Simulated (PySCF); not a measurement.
Compound: W(CNH)(CO)5, C6HNO5W (singlet state).
SMILES: `[NH+]#[C-]->[W](<-[C-]#[O+])(<-[C-]#[O+])(<-[C-]#[O+])(<-[C-]#[O+])<-[C-]#[O+]`

Jobs on this species (14 atoms, 158 electrons) with PySCF (density fitting). Hardware of each: one thread, AMD EPYC (x86_64), no GPU (shared host). Other jobs ran on the host; a repeat could differ by tens of per cent or more. Peak memory is the resident size of the whole Python process, interpreter and libraries included.

| level and settings | work | basis functions | SCF cycles | wall time | peak memory |
| --- | --- | --- | --- | --- | --- |
| PBE0/pcSseg-1 (def2-TZVP on W) | shieldings, charges and field gradients, density and orbital grids written | 249 | ? | ? | ? |
| CAM-B3LYP/def2-SVPD | 10 singlets by full TDDFT, 4 Tamm–Dancoff triplets, polarisability, ΔSCF ions, density and orbital grids written | 298 | ? | ? | ? |
| PBE0-D3(BJ)/def2-SVP, grid level 1 | geometry optimisation from a GFN2-xTB start shaken at random | 205 | 87 | 13 min | 1.0 GiB |
| KT2/pcSseg-1 (def2-TZVP on W) | shieldings | 249 | 16 | 3.0 min | 1.4 GiB |

Question: Fill in the missing figures.

Answer: 
- PBE0/pcSseg-1 (def2-TZVP on W); shieldings, charges and field gradients, density and orbital grids written: 3.1 min, 1.5 GiB, 14 SCF cycles
- CAM-B3LYP/def2-SVPD; 10 singlets by full TDDFT, 4 Tamm–Dancoff triplets, polarisability, ΔSCF ions, density and orbital grids written: 17 min, 1.9 GiB, 13 SCF cycles

Question: What do all jobs in the table cost together?

Answer: About 36 min; the longest takes about 47 % of that, and about 5.7 times as long as the shortest.
